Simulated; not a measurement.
An input meant for Sn(OEt)H3 (C₂H₈OSn) (charge 0, singlet).

```yaml
crystal:
  periodic: [false, false, false]
  atoms:
    - {symbol: Sn, position_ang: [0.812155, -0.135048, -2.245072]}
    - {symbol: O, position_ang: [0.645611, 0.140314, -0.005083]}
    - {symbol: C, position_ang: [-0.706701, 0.099125, 0.545516]}
    - {symbol: C, position_ang: [-0.195288, -0.077847, 1.896507]}
    - {symbol: H, position_ang: [-1.213701, 0.809587, 0.020353]}
    - {symbol: H, position_ang: [-1.186424, -0.700698, 0.258077]}
    - {symbol: H, position_ang: [-1.421474, 0.221033, 2.645536]}
    - {symbol: H, position_ang: [0.091210, -0.775115, 2.239314]}
    - {symbol: H, position_ang: [0.123596, 1.058380, 2.278700]}
    - {symbol: H, position_ang: [2.520494, -0.133451, -2.386257]}
    - {symbol: H, position_ang: [0.056747, 1.365493, -2.837992]}
    - {symbol: H, position_ang: [0.044846, -1.512932, -2.774200]}
basis:
  gaussian: {orbitals: STO-3G}
hamiltonian: {xc: {name: wB97M-V}}
scf: {omitted_lower_state_checks: [starts]}
relax: {f_tol: 0.001, max_steps: 3}
output: {forces: true}
```

```sh
$ dft run in.yaml --threads 4 --pin off --events-out ev --progress --plain --max-ram 3916MiB
```

Shortened log:

```
Functional definition: wB97M-V
741 factors; integrals over basis functions are off by at most 1.5e-5 eV
193 factors; integrals over basis functions are off by at most 8.1e-7 eV
mean field evaluation 1: about -166514.0886 eV, gradient 2.7e1 eV
mean field evaluation 2: about -166514.7152 eV, gradient 2.8e1 eV
mean field evaluation 4: about -166517.2047 eV, gradient 1.2e0 eV
mean field evaluation 8: about -166517.0591 eV, gradient 2.4e-2 eV
mean field evaluation 16: about -166517.0591 eV, gradient 2.0e-5 eV
mean field -166517.05908675 eV, -6119.3890521217 hartree, gradient 2.0e-5 eV, S^2 0.000000; 0 other end points of the search recorded, 0 dependent functions left out
reference -166517.05911996 eV, -6119.3890533421 hartree; 39, 39 occupied and 11, 11 virtual orbitals, 741 factors
relax step   1: F+E_penalty+E_count = -166517.05908675 eV  Δ(F+E_penalty+E_count) = +0.000e0 eV  max|allowed force component| = 2.905e1 eV/Å  Δτ_max = 0.0000 Å  (23 SCF iters, accepted)
741 factors; integrals over basis functions are off by at most 1.7e-5 eV
193 factors; integrals over basis functions are off by at most 7.9e-7 eV
mean field -166523.76311912 eV, -6119.6354207670 hartree, gradient 2.4e-5 eV, S^2 0.000000; 0 other end points of the search recorded, 0 dependent functions left out
reference -166523.76315225 eV, -6119.6354219845 hartree; 39, 39 occupied and 11, 11 virtual orbitals, 741 factors
relax step   2: F+E_penalty+E_count = -166523.76311912 eV  Δ(F+E_penalty+E_count) = -6.704e0 eV  max|allowed force component| = 5.193e0 eV/Å  Δτ_max = 0.1948 Å  (27 SCF iters, accepted)
743 factors; integrals over basis functions are off by at most 3.6e-5 eV
193 factors; integrals over basis functions are off by at most 7.1e-7 eV
mean field -166524.82981013 eV, -6119.6746209386 hartree, gradient 4.1e-5 eV, S^2 0.000000; 0 other end points of the search recorded, 0 dependent functions left out
reference -166524.82984232 eV, -6119.6746221214 hartree; 39, 39 occupied and 11, 11 virtual orbitals, 743 factors
relax step   3: F+E_penalty+E_count = -166524.82981013 eV  Δ(F+E_penalty+E_count) = -1.067e0 eV  max|allowed force component| = 3.099e0 eV/Å  Δτ_max = 0.1943 Å  (28 SCF iters, accepted)
Error: geometry relaxation did not converge after 3 steps: max|allowed force component| = 3.10e0 eV/Å (threshold 1.0e-3). Raise `relax.max_steps` over both its present limit and 3, loosen `relax.f_tol`, or start from a geometry closer to equilibrium. Where this run's directory can be resumed (`checkpoint.write`), a resume goes on for up to `relax.max_steps` more
```

In this input the relaxation is allowed too few steps for its threshold. The SCF steps converged, but the relaxation ran out of steps.

Run time: a run of the calculation behind this (12 atoms in its input) lasted 10 s of wall time on 4 threads of Intel Xeon at 2.7 GHz. The host was shared with other jobs. The program was a development build.
